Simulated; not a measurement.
Reaction (substitution at a C–In bond): `C[CH2][In]([SH])[N](C)C` + `FB[SeH]` → `CC[Se]BF` + `C[N](C)[InH][SH]`

Computed with an electronic-structure code on PBE0-D4/def2-TZVP structures; ΔE is electronic, products minus reactants. CCSD(T)/CBS is the MP2 limit (def2-TZVPP, def2-QZVPP) plus CCSD(T) − MP2 in def2-TZVPP, frozen cores. Functionals use def2-TZVPP. Elements past krypton have def2 core potentials. For In, Se outer-core shells are correlated without core-valence functions, which leaves a few kJ/mol of doubt a bond. Scalar relativity is left out up to krypton. Each species was taken in one conformer, which may not be the lowest.

Question: Is it downhill or uphill in electronic energy at CCSD(T)/CBS, and by how much? (Best estimate.)

Answer: The calculation gave: Uphill: ΔE = +11.8 kJ/mol.

Question: What do these levels give: PBE-D4, PBE0-D4, B2PLYP, MP2/def2-TZVPP, MP2/def2-QZVPP, HF/CBS(def2)? (An estimate is asked.)

Answer: Computed: PBE-D4 6.4, PBE0-D4 6.3, B2PLYP 8.6, MP2/def2-TZVPP 12.4, MP2/def2-QZVPP 13.4, HF/CBS(def2) 3.2 kJ/mol.

Largest T1 diagnostic among the species: 0.015.

In def2-TZVPP, CCSD(T) changes the Hartree–Fock value by +7.5 kJ/mol (the triples alone add +0.1 kJ/mol) and MP2 changes it by +9.6 kJ/mol.

Wall times of runs on species here: PBE0-D4/def2-TZVP relaxation (4 runs), 13 s to 3.4 min each. They ran on 2 to 4 threads of AMD EPYC 7R13 or Arm Neoverse V2 (where recorded), plus one NVIDIA H100 GPU for 2 of the runs. Some shared hosts and GPUs; development build.
